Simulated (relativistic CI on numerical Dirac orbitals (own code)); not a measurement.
**Electric-dipole lines of At LVI**

These numbers are calculated, not measured: Dirac-Coulomb-Breit CI, KLI orbitals optimised for each configuration, model QED, unscaled Slater integrals (own radial code, finite nucleus).

CI space (outside the closed core [Ar]): 3d¹⁰4s², 3d¹⁰4s4p, 3d¹⁰4p², 3d¹⁰4s4d, 3d¹⁰4s4f, 3d¹⁰4d², 3d¹⁰4p4d, 3d¹⁰4f², 3d¹⁰4p4f, 3d¹⁰4d4f, 3d¹⁰4s5s, 3d¹⁰4s5p, 3d¹⁰4s5d, 3d¹⁰4s5f, 3d¹⁰4s5g, 3d¹⁰4s6s, 3d¹⁰4s6p, 3d¹⁰4s6d, 3d¹⁰4s6f, 3d⁹4s²4p, 3d¹⁰4s7s, 3d⁹4s²4d, 3d⁹4s²4f, 3d⁹4s²5s, 3d⁹4s²5p, 3d⁹4s²5d. Double excitations out of closed p, d and f shells are left out; levels of such configurations are missing from the list, as are those of other unlisted configurations, and high levels can miss mixing partners. These lack a partner that the ground configuration has and come out too high: 3d⁹4s²4p, 3d⁹4s²4d, 3d⁹4s²4f, 3d⁹4s²5s, 3d⁹4s²5p.

```
λ vac (Å)               Lower                Upper   A (s⁻¹)  E lower (eV)  E upper (eV)
   3.9669     3d¹⁰4s² ¹S0 [1]  3d⁹4s²4f ¹P°1 [168]  7.73e+14          0.00       3125.51
   4.1247     3d¹⁰4s² ¹S0 [1]  3d⁹4s²4f ³D°1 [160]  3.79e+14          0.00       3005.93
   6.9381   3d¹⁰4s4d ³D3 [11]  3d¹⁰4s6f ³F°4 [117]  1.69e+13        563.01       2350.01
   8.9695   3d¹⁰4s4p ³P°2 [5]    3d¹⁰4s5d ³D3 [93]  1.37e+13        321.19       1703.47
   9.7247    3d¹⁰4s4d ³D1 [9]   3d¹⁰4s5f ³F°2 [95]  2.24e+13        519.50       1794.44
   9.7638   3d¹⁰4s4d ³D2 [10]   3d¹⁰4s5f ³F°3 [96]  2.35e+13        525.07       1794.90
   10.013   3d¹⁰4s4d ³D3 [11]   3d¹⁰4s5f ³F°4 [97]  2.70e+13        563.01       1801.29
   10.089   3d¹⁰4s4d ¹D2 [12]   3d¹⁰4s5f ¹F°3 [98]  2.48e+13        573.27       1802.12
   11.206   3d¹⁰4s4p ³P°2 [5]    3d¹⁰4s5s ³S1 [72]  1.41e+13        321.19       1427.61
   11.442  3d¹⁰4s4f ³F°3 [20]   3d¹⁰4s5g ³G4 [100]  4.31e+13        769.58       1853.18
   11.449  3d¹⁰4s4f ³F°2 [19]    3d¹⁰4s5g ³G3 [99]  4.54e+13        769.41       1852.35
   11.539  3d¹⁰4s4f ³F°4 [21]   3d¹⁰4s5g ³G5 [101]  4.91e+13        780.75       1855.21
   11.562  3d¹⁰4s4f ¹F°3 [22]   3d¹⁰4s5g ¹G4 [102]  4.33e+13        786.18       1858.50
   30.214  3d¹⁰4p4d ³F°2 [13]     3d¹⁰4d² ³F2 [35]  2.25e+12        637.45       1047.81
   30.433   3d¹⁰4s4p ³P°0 [2]     3d¹⁰4s4d ³D1 [9]  1.57e+12        112.10        519.50
   30.601     3d¹⁰4p² ¹D2 [8]   3d¹⁰4p4d ³F°3 [26]  1.66e+12        458.64        863.80
   30.724   3d¹⁰4s4p ³P°1 [3]    3d¹⁰4s4d ³D2 [10]  2.82e+12        121.52        525.07
   30.752     3d¹⁰4p² ³P0 [4]   3d¹⁰4p4d ³D°1 [14]  3.08e+12        256.25        659.42
   31.217     3d¹⁰4p² ¹D2 [8]   3d¹⁰4p4d ³D°2 [23]  1.44e+12        458.64        855.80
   31.314   3d¹⁰4p4f ³G4 [32]   3d¹⁰4d4f ³H°5 [56]  1.74e+12        910.27       1306.21
   31.473  3d¹⁰4p4d ³F°3 [18]     3d¹⁰4d² ¹G4 [38]  1.57e+12        693.50       1087.44
   31.686   3d¹⁰4p4f ³G3 [28]   3d¹⁰4d4f ³H°4 [52]  2.10e+12        893.47       1284.76
   31.923  3d¹⁰4p4d ³D°1 [14]     3d¹⁰4d² ³F2 [35]  2.31e+12        659.42       1047.81
   35.498   3d¹⁰4s4p ³P°2 [5]     3d¹⁰4p² ³P2 [15]  1.43e+12        321.19        670.46
   35.941   3d¹⁰4s4p ³P°0 [2]      3d¹⁰4p² ³P1 [7]  1.00e+12        112.10        457.06
   36.218     3d¹⁰4s² ¹S0 [1]    3d¹⁰4s4p ¹P°1 [6]  2.06e+12          0.00        342.33
   36.602   3d¹⁰4s4d ³D2 [10]   3d¹⁰4p4d ³F°3 [26]  2.10e+12        525.07        863.80
   36.778   3d¹⁰4s4p ³P°1 [3]      3d¹⁰4p² ¹D2 [8]  8.58e+11        121.52        458.64
   37.014  3d¹⁰4s4f ³F°4 [21]    3d¹⁰4p4f ³G5 [45]  1.17e+12        780.75       1115.72
   37.785   3d¹⁰4s4p ¹P°1 [6]     3d¹⁰4p² ³P2 [15]  1.69e+12        342.33        670.46
   37.816   3d¹⁰4s4d ³D3 [11]   3d¹⁰4p4d ³F°4 [27]  1.51e+12        563.01        890.87
   38.123   3d¹⁰4s4d ¹D2 [12]   3d¹⁰4p4d ³P°2 [29]  1.21e+12        573.27        898.49
   48.427  3d¹⁰4p4d ³F°2 [13]    3d¹⁰4p4f ³G3 [28]  4.93e+11        637.45        893.47
   48.790  3d¹⁰4p4d ³F°3 [26]     3d¹⁰4d² ³F4 [47]  9.90e+11        863.80       1117.92
   49.939  3d¹⁰4p4d ³D°2 [23]    3d¹⁰4p4f ¹F3 [41]  7.42e+11        855.80       1104.08
   51.011    3d¹⁰4p² ³P2 [15]   3d¹⁰4p4d ³D°3 [33]  1.19e+12        670.46        913.52
   51.272   3d¹⁰4s4p ³P°2 [5]    3d¹⁰4s4d ³D3 [11]  6.19e+11        321.19        563.01
   52.516     3d¹⁰4p² ³P1 [7]   3d¹⁰4p4d ³P°2 [17]  5.16e+11        457.06        693.15
   52.790     3d¹⁰4p² ¹D2 [8]   3d¹⁰4p4d ³F°3 [18]  4.19e+11        458.64        693.50
   53.687   3d¹⁰4s4p ¹P°1 [6]    3d¹⁰4s4d ¹D2 [12]  4.54e+11        342.33        573.27
   53.707  3d¹⁰4p4d ³D°3 [33]     3d¹⁰4d² ³F4 [50]  1.31e+12        913.52       1144.37
   54.541    3d¹⁰4d² ³F4 [47]   3d¹⁰4d4f ³G°5 [65]  6.72e+11       1117.92       1345.24
   55.141  3d¹⁰4p4d ³F°4 [27]    3d¹⁰4p4f ³G5 [45]  4.55e+11        890.87       1115.72
   56.941   3d¹⁰4s4d ³D3 [11]   3d¹⁰4s4f ³F°4 [21]  2.88e+11        563.01        780.75
   57.066    3d¹⁰4d² ³F4 [50]   3d¹⁰4d4f ¹H°5 [70]  1.00e+12       1144.37       1361.63
```

Terms are leading LS components. Brackets give the number of a level in order of energy, since labels repeat. The list gives strong lines, with weight on those to low levels, without lines whose two gauges differ by over a factor of 2.5, among the lowest 168 of 202 levels, so that lines to higher ones, which can be the strongest, are missing. Levels whose partners in the same complex of configurations lie outside the list can be far off, and so can their lines. Rates are taken at the computed energies, electric ones in the length gauge.

At this charge energies of transitions that change n are usually good to better than 1 %, and those within a shell (Δn = 0) to a few per cent.

**Question.** From the table, what is the radiative lifetime of 3d¹⁰4d² ³F2?

**Answer.** The listed rates from this level add up to about 4.56e+12 s⁻¹, 98 % of its decay; with all channels τ = 2.15e-13 s.

LS names give the leading component of a level, which can be under half, so a name can repeat, a term be missing and a line seem to break the LS rules.

Time and hardware: the calculation behind this took 2.8 s of wall time on one thread of Intel Xeon Platinum 8259CL (Skylake/Cascade Lake). The host was shared with other jobs.
